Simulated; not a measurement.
Reactions of C$_{3}$H$_{8}$BCl, SMILES `CBC(C)Cl`.

Isolated molecules relaxed with PBE0-D4/def2-TZVP; ΔE leaves out vibrations. CBS: MP2 limit from def2 TZ/QZ plus the TZ coupled-cluster correction, frozen cores. This one scheme is used for every species. DFT in def2-TZVPP. B3LYP here is the variant with VWN-RPA as its local correlation; programs differ in this. For Br, Ge outer-core shells are correlated without core-valence functions, which leaves a few kJ/mol of doubt a bond. Scalar relativity is left out up to krypton. Each species was taken in one conformer, which may not be the lowest. Close contacts that the SMILES don't draw, and that count in the energies: Cl···B 2.30 Å in `CBC(C)Cl`; Cl···B 2.13 Å in `BC(C)Cl`; Br···B 2.47 Å in `CBCBr`.

```
                                                                      reaction  B3LYP-D4 (kcal/mol)  MP2/CBS(def2) (kcal/mol)
                                                       `CBC(C)Cl` → `CC(C)BCl`                -22.4                     -24.0
                                               `CBC(C)Cl` + H₂ → `CCCl` + `BC`                 -2.1                       0.1
`CBC(C)Cl` + `[OH][Ge]([OH])([F])[Cl]` → `BC(C)Cl` + `C[O][Ge]([OH])([F])[Cl]`                 22.8                      25.1
                                 `CBC(C)Cl` + `N[SiH3]` → `CBN[SiH3]` + `CCCl`                -31.0                     -29.7
                                   `CBC(C)Cl` + `CCCBr` → `CBCBr` + `CCC(C)Cl`                 -2.4                      -3.4
                                          `CBC(C)Cl` + CH₃OH → `CBOC` + `CCCl`                -35.4                     -33.6
                                         `CBC(C)Cl` + `C=N` → `C=NBC` + `CCCl`                -27.4                     -23.9
```

Problem. Give the CCSD(T)/CBS values in the same order. (Estimate.)

Solution. Computed: -23.5, -1.5, 24.0, -30.2, -3.4, -34.2, -23.9 kcal/mol.

Largest T1 diagnostic: 0.014, for `C=NBC`.

Wall-clock times of runs on species here (2 to 14 atoms): PBE0-D4/def2-TZVPP single point (17 runs), 0.05 to 7.5 s each on 2 to 4 threads; B3LYP-D4/def2-TZVPP single point (17 runs), 0.1 to 13 s each on 2 to 4 threads; CCSD(T)/def2-TZVPP single point (17 runs), 0.1 s to 7.4 min each on 2 to 4 threads, plus one NVIDIA H100 GPU for 2 of the runs; PBE0-D4/def2-TZVP vibrational analysis (12 runs), 0.15 s to 4.3 min each on 2 to 4 threads. They ran on various AMD EPYC, Arm Neoverse and Intel Xeon processors (where recorded). Some hosts and some GPUs were shared with other jobs. The program was a development build.
